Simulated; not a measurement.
Dispersion coefficients C6 (hartree bohr^6) between ground-configuration atoms and ions, from the Casimir-Polder integral (3/pi) of alpha_A(iw) alpha_B(iw). Calculated with a radial shooting solver on a logarithmic mesh with Libxc functionals: scalar-relativistic Kohn-Sham, LB94 model potential, spin-polarised, spherical densities, finite nucleus; open shells are filled with parallel spins first (spin-orbit coupling, left out, can overturn this in heavy ions); Fermi nuclear charge, rms radius of each element as measured or else 0.836 A^(1/3) + 0.57 fm. Response by self-consistent Sternheimer equations with the Hartree and adiabatic LDA kernel, the relativistic mass of each level held fixed and spin-orbit coupling left out. For heavy and open-shell atoms this level of theory can miss by tens of per cent.

C6      Fm+     Xe     Ba   Cs3+      I     Pd   Sm3+
Fm+   294.5
Xe    283.8  284.1
Ba    877.4  784.2   3198
Cs3+  117.2  119.6  290.4  53.85
I     308.9  306.8  876.0  127.3  332.5
Pd    207.0  205.1  576.2  87.17  221.3  149.0
Sm3+  91.67  93.63  215.9  43.65  99.01  68.87  36.09

Static polarisabilities (bohr^3): Fm+ ([Rn] 5f12 7s1) 35.93, Xe ([Xe]) 27.03, Ba ([Xe] 6s2) 188.9, Cs3+ ([Kr] 4d10 5s2 5p4) 8.783, I ([Kr] 4d10 5s2 5p5) 31.32, Pd ([Kr] 4d10) 20.94, Sm3+ ([Xe] 4f5) 6.218. The combination rule 2 Ca Cb / ((alpha_b/alpha_a) Ca + (alpha_a/alpha_b) Cb) gives 205.4 for Fm+-Pd, against 207.0 from the integral.

Cost: 7 timed runs behind this needed 2.2 to 10 s of wall time each (median 2.8 s), on one thread (processor not recorded).
